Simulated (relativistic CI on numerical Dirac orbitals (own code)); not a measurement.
**Mc61+: computed level list**

These numbers are calculated, not measured: Dirac-Coulomb-Breit CI, orbitals from a KLI potential per configuration, model QED (radiative potential, 1s self-energy scaled to tabulated hydrogen-like ionisation energies up to Z = 110 and extrapolated), unscaled Slater integrals (own radial code, finite nucleus).

CI space (outside the closed core [Ar] 3d10 4p6): 4s2 4d10 4f8, 4s2 4d9 4f9, 4s2 4d8 4f10, 4s2 4d10 4f7 5s, 4s2 4d10 4f6 5s2, 4s 4d10 4f9, 4s2 4d10 4f7 6s, 4d10 4f10, 4s2 4d10 4f7 7s, 4s 4d10 4f7 5s2. Levels of other configurations are missing.

The lowest level is 4s2 4d10 4f8 3H_6, with 28 % of that term; Hund's rules for 4s2 4d10 4f8 give 7F with J = 6, of which the calculation keeps J, while another term leads.

```tsv
No.	Configuration	Term	J	E (cm⁻¹)	%	Next component (%)	jj configuration (%)
1	4s2 4d10 4f8	3H	6	0	28	27 5G	4f7/2^2 (96)
2	4s2 4d10 4f8	3F	4	16212	27	16 5D	4f7/2^2 (97)
3	4s2 4d10 4f8	3P	2	80686	23	21 3D	4f7/2^2 (94)
4	4s2 4d10 4f8	3P	0	178058	51	25 5D	4f7/2^2 (86)
5	4s2 4d10 4f8	5G	5	331193	30	27 7F	4f5/2^5 4f7/2^3 (96)
6	4s2 4d10 4f8	7F	6	332993	31	21 3K	4f5/2^5 4f7/2^3 (94)
7	4s2 4d10 4f8	5F	3	350089	21	21 5D	4f5/2^5 4f7/2^3 (96)
8	4s2 4d10 4f8	5D	4	372153	30	25 3H	4f5/2^5 4f7/2^3 (96)
9	4s2 4d10 4f8	3M	10	377410	41	25 5L	4f5/2^5 4f7/2^3 (99)
10	4s2 4d10 4f8	3I	7	385673	29	23 3K	4f5/2^5 4f7/2^3 (99)
11	4s2 4d10 4f8	5D	1	390200	37	19 7F	4f5/2^5 4f7/2^3 (94)
12	4s2 4d10 4f8	3K	8	408160	36	18 5I	4f5/2^5 4f7/2^3 (98)
13	4s2 4d10 4f8	3G	5	413589	25	17 3H	4f5/2^5 4f7/2^3 (98)
14	4s2 4d10 4f8	3L	9	418549	34	22 5K	4f5/2^5 4f7/2^3 (98)
15	4s2 4d10 4f8	3H	6	429491	32	22 3I	4f5/2^5 4f7/2^3 (98)
16	4s2 4d10 4f8	3H	5	430007	26	23 3G	4f5/2^5 4f7/2^3 (99)
17	4s2 4d10 4f8	3F	3	432501	21	18 3G	4f5/2^5 4f7/2^3 (97)
18	4s2 4d10 4f8	3I	7	446816	31	20 3K	4f5/2^5 4f7/2^3 (98)
19	4s2 4d10 4f8	3F	2	449888	38	19 5G	4f5/2^5 4f7/2^3 (95)
20	4s2 4d10 4f8	3P	2	476112	29	17 5P	4f5/2^5 4f7/2^3 (93)
21	4s2 4d10 4f8	5D	3	485907	24	20 3F	4f5/2^5 4f7/2^3 (96)
22	4s2 4d10 4f8	3H	4	487847	21	19 3F	4f5/2^5 4f7/2^3 (96)
23	4s2 4d10 4f8	3H	6	489692	28	20 5H	4f5/2^5 4f7/2^3 (95)
24	4s2 4d10 4f8	3F	4	495805	22	18 1G	4f5/2^5 4f7/2^3 (94)
25	4s2 4d10 4f8	3K	8	496546	36	20 3L	4f5/2^5 4f7/2^3 (96)
26	4s2 4d10 4f8	3F	2	501926	31	14 3P	4f5/2^5 4f7/2^3 (93)
27	4s2 4d10 4f8	3P	0	510856	45	27 5D	4f5/2^5 4f7/2^3 (80)
28	4s2 4d10 4f8	3H	5	521628	22	20 3G	4f5/2^5 4f7/2^3 (95)
29	4s2 4d10 4f8	3I	7	536358	33	21 3K	4f5/2^5 4f7/2^3 (98)
30	4s2 4d10 4f8	3D	1	538436	32	30 3P	4f5/2^5 4f7/2^3 (95)
31	4s2 4d10 4f8	3F	3	561693	34	19 1F	4f5/2^5 4f7/2^3 (95)
32	4s2 4d10 4f8	3D	1	585652	48	22 5D	4f5/2^5 4f7/2^3 (94)
33	4s2 4d10 4f8	3I	6	591765	24	22 1I	4f5/2^5 4f7/2^3 (90)
34	4s2 4d10 4f8	3H	4	605719	27	26 3G	4f5/2^5 4f7/2^3 (93)
35	4s2 4d10 4f8	3F	2	633292	32	23 3D	4f5/2^5 4f7/2^3 (89)
36	4s2 4d10 4f8	3G	4	633929	34	20 1G	4f5/2^5 4f7/2^3 (92)
37	4s2 4d10 4f8	3G	3	644360	29	27 3F	4f5/2^5 4f7/2^3 (91)
38	4s2 4d10 4f8	3H	5	652549	29	21 1H	4f5/2^5 4f7/2^3 (91)
39	4s2 4d10 4f8	7F	4	686209	43	15 5G	4f5/2^4 4f7/2^4 (95)
40	4s2 4d10 4f8	7F	6	700569	32	22 3H	4f5/2^4 4f7/2^4 (95)
41	4s2 4d10 4f8	7F	2	705292	41	20 3P	4f5/2^4 4f7/2^4 (95)
42	4s2 4d10 4f8	7F	5	709059	41	16 3G	4f5/2^4 4f7/2^4 (91)
43	4s2 4d10 4f8	7F	0	722743	43	25 5D	4f5/2^4 4f7/2^4 (94)
44	4s2 4d10 4f8	5H	7	735026	42	29 5L	4f5/2^4 4f7/2^4 (99)
45	4s2 4d10 4f8	5L	10	737408	44	29 3O	4f5/2^4 4f7/2^4 (98)
```

Energies count from the lowest computed level. Filled j subshells are mostly left out of the jj labels.

The mean weight of the leading LS term, summed over parents, in these 45 levels is 32 %, and that of the leading jj configuration (from the same eigenvectors) 95 %, so jj coupling describes them better and the LS labels are nominal.

At this charge energies of transitions that change n are usually good to better than 1 %, and those within a shell (Δn = 0) to a few per cent.

LS names give the leading component of a level, which can be under half, so a name can repeat, a term be missing and a line seem to break the LS rules.

Run time: the calculation behind this took 23 s of wall time on one thread (processor not recorded).
